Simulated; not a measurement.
The gradient vanishes at this geometry of NbCl5.

```xyz
6

Nb     0.0000     0.0000     0.0000
Cl     1.8809    -0.3994    -1.1930
Cl     0.9641    -0.9953     1.8538
Cl    -0.9647     0.9946    -1.8539
Cl    -1.6622    -1.5351     0.0408
Cl    -0.2182     1.9353     1.1522
```
Charge 0, spin multiplicity 1.

**Question.** A frequency calculation with PBE0/def2-TZVP with def2 ECPs, unrestricted as run follows. What does it show?

**Answer.** Minimum. Modes (cm⁻¹): 58, 58, 148, 148, 177, 183, 183, 324, 402, 402, 440, 440. No other multiplicity that converged ends lower. At this point <S²> = 0.00. Spin–orbit coupling is left out, which matters for heavy atoms.
